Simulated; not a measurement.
All-electron atom: Cf II in [Rn] 5f10 7s0.5 7p0.5 (fractional occupations, a model configuration).

Calculated with a radial shooting solver on a logarithmic mesh with Libxc functionals: Dirac Kohn-Sham, PBEsol, spin-unpolarised, spherical densities, point nucleus; open shells fill j = l - 1/2 first.

Energy parts (Ry):
total: -66202.2427
kinetic: 84559.7019
electron-nucleus: -174112.7098
Hartree: 24414.3258
exchange-correlation: -1063.5606

Orbitals (lengths in bohr, moments of r in powers of bohr; r(max) is where P^2 peaks; r(90%) holds 90 % of the orbital's charge):
orbital  occ.  eigenvalue (Ry)   <1/r>  r(90%)    r(max)  small-component weight
1s1/2       2        -9953.042   139.0  0.0231  0.007184                1.48e-01
2s1/2       2        -1905.108   35.62  0.0813   0.04390                3.54e-02
2p1/2       2        -1839.851   35.44  0.0700   0.03074                3.56e-02
2p3/2       4        -1452.465   24.53  0.0848   0.04050                2.92e-02
3s1/2       2        -490.6866   12.83   0.198    0.1244                1.23e-02
3p1/2       2        -461.1886   12.71   0.190    0.1148                1.22e-02
3p3/2       4        -370.4415   9.806   0.217    0.1340                1.03e-02
3d3/2       4        -325.2519   9.711   0.193    0.1025                1.02e-02
3d5/2       6        -307.5739   9.170   0.201    0.1075                9.79e-03
4s1/2       2        -129.7855   5.501   0.413    0.2761                4.56e-03
4p1/2       2        -116.2885   5.380   0.415    0.2716                4.46e-03
4p3/2       4        -91.87536   4.385   0.468    0.3082                3.73e-03
4d3/2       4        -70.87552   4.212   0.471    0.2949                3.52e-03
4d5/2       6        -66.50148   4.021   0.486    0.3051                3.35e-03
4f5/2       6        -38.82509   3.778   0.482    0.2556                3.01e-03
4f7/2       8        -37.62631   3.706   0.489    0.2600                2.94e-03
5s1/2       2        -29.92245   2.486   0.831    0.5641                1.56e-03
5p1/2       2        -24.44428   2.370   0.865    0.5769                1.46e-03
5p3/2       4        -18.22939   1.990   0.981    0.6505                1.19e-03
5d3/2       4        -10.29884   1.770    1.10    0.6917                9.73e-04
5d5/2       6         -9.37791   1.694    1.14    0.7150                9.14e-04
6s1/2       2         -4.64275   1.031    1.86     1.189                3.73e-04
6p1/2       2         -3.04058  0.9099    2.11     1.292                2.96e-04
6p3/2       4         -2.08836  0.7435    2.52     1.509                2.07e-04
5f5/2       6         -0.87210   1.151    1.91    0.8651                4.58e-04
5f7/2       4         -0.75366   1.111    2.00    0.8837                4.31e-04
7s1/2     0.5         -0.71290  0.3523    5.16     3.091                4.68e-05
7p1/2     0.5         -0.45634  0.2788    6.49     3.850                2.87e-05
7p3/2       0         -0.37750  0.2395    7.46     4.514                2.22e-05

The highest occupied level is 7p1/2 at -6.209 eV. Summed over all electrons, <r^2> = 73.03 bohr^2, which gives a Langevin (diamagnetic) susceptibility term of -57.8 x 10^-6 cm^3/mol.

The calculation behind this took 0.21 s (wall time) on one thread (processor not recorded).
